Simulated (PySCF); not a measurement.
Ligand series L-Ag-X. All species are isolated molecules in the gas phase. One relaxed conformer stands for each flexible species; it need not be the lowest. Multiplicities are imposed; where one is given, others were not computed.

Method: PySCF with TPSSh-D3(BJ)/def2-TZVP // r2SCAN-D4/def2-SVP. All candidates: neutral, multiplicity 1. 

```
Property         Result
-------------  --------
LUMO           -0.80 eV
HOMO           -5.28 eV
dipole moment    6.67 D
```

Problem. Name which member has these values.
(A) [Ag(NH3)(H)]
(B) [Ag(C2H4)(H)]
(C) [Ag(NH3)(F)]
(D) [Ag(C2H4)(CH3)]

Solution. A, [Ag(NH3)(H)]. The others give [Ag(C2H4)(CH3)]: -1.85 eV, -5.28 eV, 4.16 D; [Ag(NH3)(F)]: -1.31 eV, -6.08 eV, 9.02 D; [Ag(C2H4)(H)]: -2.03 eV, -5.76 eV, 4.71 D
